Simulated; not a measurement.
## Molecular dynamics of Si₄₀BH₁₉

The input (input.yaml):

```yaml
crystal:
  lattice:
    - [7.67918, 0.0, 0.0]
    - [0.0, 15.358359, 0.0]
    - [0.0, 0.0, 19.2555]
  atoms:
    - { symbol: H, position: [0.409392, 0.0, 0.0519332] }
    - { symbol: H, position: [0.090608, 0.0, 0.0519332] }
    - { symbol: H, position: [0.909392, 0.0, 0.0519332] }
    - { symbol: H, position: [0.590608, 0.0, 0.0519332] }
    - { symbol: H, position: [0.409392, 0.25, 0.0519332] }
    - { symbol: H, position: [0.090608, 0.25, 0.0519332] }
    - { symbol: H, position: [0.909392, 0.25, 0.0519332] }
    - { symbol: H, position: [0.590608, 0.25, 0.0519332] }
    - { symbol: H, position: [0.409392, 0.5, 0.0519332] }
    - { symbol: H, position: [0.090608, 0.5, 0.0519332] }
    - { symbol: H, position: [0.909392, 0.5, 0.0519332] }
    - { symbol: H, position: [0.590608, 0.5, 0.0519332] }
    - { symbol: H, position: [0.409392, 0.75, 0.0519332] }
    - { symbol: H, position: [0.090608, 0.75, 0.0519332] }
    - { symbol: H, position: [0.909392, 0.75, 0.0519332] }
    - { symbol: H, position: [0.590608, 0.75, 0.0519332] }
    - { symbol: Si, position: [0.25, 0.0, 0.0968814] }
    - { symbol: Si, position: [0.75, 0.0, 0.0968814] }
    - { symbol: Si, position: [0.25, 0.25, 0.0968814] }
    - { symbol: Si, position: [0.75, 0.25, 0.0968814] }
    - { symbol: Si, position: [0.25, 0.5, 0.0968814] }
    - { symbol: Si, position: [0.75, 0.5, 0.0968814] }
    - { symbol: Si, position: [0.25, 0.75, 0.0968814] }
    - { symbol: Si, position: [0.75, 0.75, 0.0968814] }
    - { symbol: Si, position: [0.25, 0.125, 0.1673807] }
    - { symbol: Si, position: [0.75, 0.125, 0.1673807] }
    - { symbol: Si, position: [0.25, 0.375, 0.1673807] }
    - { symbol: Si, position: [0.75, 0.375, 0.1673807] }
    - { symbol: Si, position: [0.25, 0.625, 0.1673807] }
    - { symbol: Si, position: [0.75, 0.625, 0.1673807] }
    - { symbol: Si, position: [0.25, 0.875, 0.1673807] }
    - { symbol: Si, position: [0.75, 0.875, 0.1673807] }
    - { symbol: Si, position: [0.0, 0.125, 0.2378801] }
    - { symbol: Si, position: [0.5, 0.125, 0.2378801] }
    - { symbol: Si, position: [0.0, 0.375, 0.2378801] }
    - { symbol: Si, position: [0.5, 0.375, 0.2378801] }
    - { symbol: Si, position: [0.0, 0.625, 0.2378801] }
    - { symbol: Si, position: [0.5, 0.625, 0.2378801] }
    - { symbol: Si, position: [0.0, 0.875, 0.2378801] }
    - { symbol: Si, position: [0.5, 0.875, 0.2378801] }
    - { symbol: Si, position: [0.0, 0.0, 0.3083794] }
    - { symbol: Si, position: [0.5, 0.0, 0.3083794] }
    - { symbol: Si, position: [0.0, 0.25, 0.3083794] }
    - { symbol: Si, position: [0.5, 0.25, 0.3083794] }
    - { symbol: Si, position: [0.0, 0.5, 0.3083794] }
    - { symbol: Si, position: [0.5, 0.5, 0.3083794] }
    - { symbol: Si, position: [0.0, 0.75, 0.3083794] }
    - { symbol: Si, position: [0.5, 0.75, 0.3083794] }
    - { symbol: Si, position: [0.25, 0.0484534, 0.3768014] }
    - { symbol: Si, position: [0.75, 0.0484534, 0.3768014] }
    - { symbol: Si, position: [0.25, 0.2015466, 0.3581055] }
    - { symbol: Si, position: [0.75, 0.2015466, 0.3581055] }
    - { symbol: Si, position: [0.25, 0.5484534, 0.3768014] }
    - { symbol: Si, position: [0.75, 0.5484534, 0.3768014] }
    - { symbol: Si, position: [0.25, 0.7015466, 0.3581055] }
    - { symbol: Si, position: [0.75, 0.7015466, 0.3581055] }
    - { symbol: B, position: [0.9204819, 0.9345112, 0.4965039] }
    - { symbol: H, position: [0.9483163, 1.0107333, 0.505774] }
    - { symbol: H, position: [0.774548, 0.9084524, 0.505774] }
    - { symbol: H, position: [1.0385813, 0.8843478, 0.505774] }
basis:
  ecutwfc: 420.0
kpoints:
  mp_grid: { grid: [1, 1, 1] }
hamiltonian:
  xc: pbesol
  pseudopotentials: { kind: paw, paw: { folder: soft_1 } }
scf:
  occupations: { method: fermi_dirac, width: 0.002 }
  lower_state_search: "off"
  max_iter: 50
md:
  timestep: 0.5
  n_steps: 170
  ensemble: nve
  initial_velocities: zero
  seed: 784697
  initial_site_velocities:
    - { site: 56, velocity: [0.075917, 0.0, -0.090474] }
    - { site: 57, velocity: [0.075917, 0.0, -0.090474] }
    - { site: 58, velocity: [0.075917, 0.0, -0.090474] }
    - { site: 59, velocity: [0.075917, 0.0, -0.090474] }
  constraints:
    - { sites: [0, 1, 2, 3, 4, 5, 6, 7, 8, 9, 10, 11, 12, 13, 14, 15, 16, 17, 18, 19, 20, 21, 22, 23] }
```

Run as:

```bash
$ dft run input.yaml --threads 2 --pin off --max-ram 5120MiB --backend cpu --events-out ev --progress --plain --runs-dir out
```

It starts from an unrelaxed structure (largest force component 1.36 eV/Å).

Output, in part (step lines):

```
md step     0: t =     0.00 fs  T =  2149.0 K  F+E_penalty+E_count = -25283.37768166 eV  E_kin = 9.999944 eV  conserved = -25273.37773813 eV  (19 SCF iters)
md step     1: t =     0.50 fs  T =  2150.7 K  F+E_penalty+E_count = -25283.38558738 eV  E_kin = 10.007843 eV  conserved = -25273.37774448 eV  (13 SCF iters)
md step     2: t =     1.00 fs  T =  2153.2 K  F+E_penalty+E_count = -25283.39721037 eV  E_kin = 10.019455 eV  conserved = -25273.37775568 eV  (14 SCF iters)
md step     3: t =     1.50 fs  T =  2156.4 K  F+E_penalty+E_count = -25283.41235764 eV  E_kin = 10.034585 eV  conserved = -25273.37777238 eV  (14 SCF iters)
md step     4: t =     2.00 fs  T =  2160.4 K  F+E_penalty+E_count = -25283.43073445 eV  E_kin = 10.052938 eV  conserved = -25273.37779670 eV  (14 SCF iters)
md step     5: t =     2.50 fs  T =  2164.9 K  F+E_penalty+E_count = -25283.45195244 eV  E_kin = 10.074129 eV  conserved = -25273.37782357 eV  (8 SCF iters)
md step     6: t =     3.00 fs  T =  2170.0 K  F+E_penalty+E_count = -25283.47554488 eV  E_kin = 10.097694 eV  conserved = -25273.37785092 eV  (5 SCF iters)
md step     7: t =     3.50 fs  T =  2175.4 K  F+E_penalty+E_count = -25283.50098332 eV  E_kin = 10.123099 eV  conserved = -25273.37788477 eV  (7 SCF iters)
[... lines left out ...]
```

The steps, from the saved trajectory:

```
time (fs)  T (K)  potential energy less start (eV)  conserved less start (meV/atom)
        0   2149                             0.000                             0.00
      2.5   2165                            -0.074                             0.00
        5   2193                            -0.205                             0.00
      7.5   2219                            -0.325                            -0.01
       10   2234                            -0.394                             0.00
     12.5   2247                            -0.458                             0.00
       15   2292                            -0.665                             0.01
     17.5   2382                            -1.084                            -0.01
       20   2481                            -1.547                            -0.03
     22.5   2502                            -1.643                            -0.04
       25   2406                            -1.198                            -0.02
     27.5   2289                            -0.654                             0.00
       30   2235                            -0.403                            -0.01
     32.5   2201                            -0.243                            -0.03
       35   2096                             0.245                            -0.04
     37.5   1886                             1.225                            -0.02
       40   1677                             2.199                             0.04
     42.5   1611                             2.502                            -0.03
       45   1477                             3.123                            -0.06
     47.5   1180                             4.508                            -0.04
       50    897                             5.827                             0.04
     52.5    950                             5.578                             0.01
       55   1217                             4.331                            -0.06
     57.5   1356                             3.687                            -0.05
       60   1330                             3.810                            -0.03
     62.5   1245                             4.204                             0.00
       65   1201                             4.409                             0.00
     67.5   1235                             4.253                            -0.01
       70   1290                             3.997                            -0.03
     72.5   1304                             3.933                            -0.02
       75   1337                             3.775                            -0.01
     77.5   1397                             3.496                            -0.02
       80   1464                             3.186                            -0.03
     82.5   1500                             3.018                            -0.05
       85   1423                             3.377                            -0.02
```

The run went to its last step. The conserved energy stayed within 0.066 meV per atom of its start (net change -0.021 meV per atom), so the integration is sound. A run of 0.085 ps of so small a system gives no equilibrium averages. The smearing is very narrow for this mesh. Limits of this set-up: coarse k mesh, thin slab, slab without dipole correction, no dispersion correction for a molecule that may bind weakly, PAW files made for another functional.

Mean squared displacements from the first frame to the last: H 5.98 Å², Si 0.11 Å², B 29.32 Å².

Last frame:

```xyz
60
Lattice="7.6792 0.0000 0.0000 0.0000 15.3584 0.0000 0.0000 0.0000 19.2555" Properties=species:S:1:pos:R:3
H 3.144 0.000 1.000
H 0.696 0.000 1.000
H 6.983 0.000 1.000
H 4.535 0.000 1.000
H 3.144 3.840 1.000
H 0.696 3.840 1.000
H 6.983 3.840 1.000
H 4.535 3.840 1.000
H 3.144 7.679 1.000
H 0.696 7.679 1.000
H 6.983 7.679 1.000
H 4.535 7.679 1.000
H 3.144 11.519 1.000
H 0.696 11.519 1.000
H 6.983 11.519 1.000
H 4.535 11.519 1.000
Si 1.920 0.000 1.865
Si 5.759 0.000 1.865
Si 1.920 3.840 1.865
Si 5.759 3.840 1.865
Si 1.920 7.679 1.865
Si 5.759 7.679 1.865
Si 1.920 11.519 1.865
Si 5.759 11.519 1.865
Si 1.924 1.924 3.113
Si 5.803 1.924 3.126
Si 1.927 5.801 3.369
Si 5.753 5.821 3.389
Si 1.910 9.615 3.140
Si 5.758 9.603 3.155
Si 1.901 13.478 3.242
Si 6.292 13.515 2.839
Si 0.021 1.946 4.368
Si 3.866 2.016 4.305
Si -0.005 5.808 4.703
Si 3.853 5.764 4.731
Si -0.001 9.657 4.406
Si 3.831 9.518 4.328
Si -0.111 13.412 4.643
Si 4.276 12.851 4.342
Si -0.005 0.167 5.824
Si 4.040 0.138 5.838
Si -0.037 3.841 5.797
Si 3.834 3.792 5.787
Si 0.034 7.798 5.800
Si 3.833 7.764 5.790
Si 0.012 11.542 5.838
Si 3.957 11.346 5.806
Si 1.924 1.095 6.264
Si 5.933 0.734 7.179
Si 1.897 3.444 7.050
Si 5.748 2.980 6.507
Si 1.929 8.304 7.005
Si 5.769 8.250 6.910
Si 1.946 10.525 6.220
Si 5.917 10.429 6.433
B 10.245 14.566 5.181
H 13.456 14.794 5.127
H 8.997 14.724 4.395
H 9.848 14.234 6.361
```

The run took 25 min on 2 threads of Arm Neoverse V2, with other jobs on the host, peak memory 1.7 GiB.
